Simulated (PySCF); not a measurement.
C₅H₅In, triplet, at the geometry of the source list (the spin is typed, not shown lowest) (core potentials on In); DF-B3LYP/def2-SVP (PySCF).

The PySCF input:
```python
from pyscf import gto, scf, dft

mol = gto.M(
    atom='''
In    1.501800    0.151700   -1.546400
C     0.369900   -1.040900    0.483500
C    -0.638200   -0.901100   -0.483900
C    -0.919200    0.469000   -0.623200
C    -0.083900    1.174800    0.257200
C     0.713800    0.241200    0.941200
H     0.727000   -1.974500    0.893000
H    -1.190700   -1.707400   -0.944100
H    -1.723600    0.891100   -1.207500
H    -0.135200    2.233100    0.466700
H     1.378200    0.463100    1.763700
''',
    basis='def2-svp',
    ecp={'In': 'def2-svp'},
    charge=0,
    spin=2,
    verbose=3,
)

mf = dft.UKS(mol)
mf.xc = 'b3lyp'
mf = mf.density_fit(auxbasis='def2-universal-jkfit')
mf.kernel()
```

It wrote (shortened):

```
SCF not converged.
SCF energy = -383.445950973166 after 50 cycles  <S^2> = 2.012114  2S+1 = 3.0080652
```

Convergence was not reached.
